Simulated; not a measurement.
Reactions of C₂H₇InO₂ (`C[O][In]([CH3])[OH]`).

Isolated molecules relaxed with PBE0-D4/def2-TZVP; ΔE leaves out vibrations. CCSD(T)/CBS adds triple-zeta CCSD(T) − MP2 to the extrapolated MP2 energy (def2 sets, frozen cores). This one scheme is used for every species. Functionals use def2-TZVPP. No spin–orbit coupling; open shells (•) take unrestricted orbitals. Elements past krypton have def2 core potentials. For Br, In, Sn outer-core shells are correlated without core-valence functions, which leaves a few kJ/mol of doubt a bond. Scalar relativity is left out up to krypton. Each species was taken in one conformer, which may not be the lowest.

| reaction | MP2/CBS(def2) (eV) | B2PLYP (eV) | PBE-D4 (eV) | CCSD(T)/CBS(def2) (eV) |
| --- | --- | --- | --- | --- |
| `C[O][In]([CH3])[OH]` + HCl → `C[O][In]([CH3])[Cl]` + H₂O | -1.04 | -0.99 | -0.99 | -1.02 |
| `C[O][In]([CH3])[OH]` → `[CH3][In][OH]`• + `C[O]`• | 3.92 | 3.17 | 3.07 | 3.52 |
| `C[O][In]([CH3])[OH]` → `[CH3]`• + `C[O][In][OH]`• | 3.15 | 2.69 | 2.68 | 2.99 |
| `C[O][In]([CH3])[OH]` + H₂ → `C[O][InH][CH3]` + H₂O | 0.26 | 0.17 | 0.14 | 0.18 |
| `C[O][In]([CH3])[OH]` + `[OH][SnH]([F])[Br]` → `[CH3][In]([OH])[F]` + `C[O][SnH]([OH])[Br]` | -0.08 | -0.05 | -0.05 | -0.06 |
| `C[O][In]([CH3])[OH]` + H–F → `[CH3][In]([OH])[F]` + CH₃OH | -0.31 | -0.43 | -0.42 | -0.34 |
| `C[O][In]([CH3])[OH]` + HBr → `C[O][In]([OH])[Br]` + CH₄ | -1.50 | -1.51 | -1.44 | -1.49 |
| `C[O][In]([CH3])[OH]` + HBr → `[CH3][In]([OH])[Br]` + CH₃OH | -1.25 | -1.24 | -1.21 | -1.23 |
| `C[O][In]([CH3])[OH]` + H₂S → `C[O][In]([OH])[SH]` + CH₄ | -1.06 | -1.06 | -1.04 | -1.03 |
| `C[O][In]([CH3])[OH]` + H₂O → `C[O][In]([OH])[OH]` + CH₄ | -0.30 | -0.39 | -0.33 | -0.32 |

Largest T1 diagnostic: 0.022, for `C[O][In][OH]`•.

Wall times of runs on species here (2 to 12 atoms): PBE-D4/def2-TZVPP single point (22 runs), 0.1 to 5 s each on 2 to 4 threads; PBE0-D4/def2-TZVP vibrational analysis (17 runs), 0.15 s to 4.9 min each on 2 to 4 threads, plus one NVIDIA H100 GPU for one of the runs. They ran on various AMD EPYC, Arm Neoverse and Intel Xeon processors (where recorded). Some hosts and some GPUs were shared, and the program was a development build.
